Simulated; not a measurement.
Calculated with an electronic-structure code (gas phase, PBE0-D4/def2-TZVP geometries, no zero-point term in ΔE). CCSD(T)/CBS adds triple-zeta CCSD(T) − MP2 to the extrapolated MP2 energy (def2 sets, frozen cores). Functionals use def2-TZVPP. For Ge outer-core shells are correlated without core-valence functions, which leaves a few kJ/mol of doubt a bond. Scalar relativity is left out up to krypton. One conformer a species, not always the lowest. Close contacts that the SMILES don't draw, and that count in the energies: H···Al 1.93 Å in `F[SiH]1[AlH][SiH2]1`.

`[F][GeH]1[CH2][O]1` + `FC[SiH]1[AlH][SiH2]1` → `F[CH2][GeH]1[CH2][O]1` + `F[SiH]1[AlH][SiH2]1`  (redistribution)

CCSD(T)/CBS gives -74.9 kJ/mol.

Another level gave -71.1 kJ/mol. Which?
A. BLYP-D4/def2-TZVPP
B. HF/def2-TZVPP
C. r2SCAN0-D4/def2-TZVPP
D. LDA (SPW92)/def2-TZVPP

C. r2SCAN0-D4 -71.1, LDA (SPW92) -81.3, BLYP-D4 -67.0, HF/def2-TZVPP -48.0 kJ/mol.

Largest T1 diagnostic among the species: 0.016.

At CCSD(T), def2-SVP lies +27.8 kJ/mol from the extrapolated value and def2-TZVPP +5.3 kJ/mol. In def2-TZVPP, CCSD(T) changes the Hartree–Fock value by −21.6 kJ/mol (the triples alone add −2.8 kJ/mol) and MP2 changes it by −25.8 kJ/mol.

CCSD(T)/CBS has its own doubt, a few kJ/mol and more with outer-core shells, so smaller differences from it don't rank the levels.

Wall times of runs on species here (7 to 11 atoms): BLYP-D4/def2-TZVPP single point (4 runs), 1.8 to 10 s each; CCSD(T)/def2-TZVPP single point (4 runs), 76 s to 4.4 min each. They ran on 2 to 4 threads of various Arm Neoverse processors (where recorded). Some hosts were shared, so the times are rough. The program was a development build.
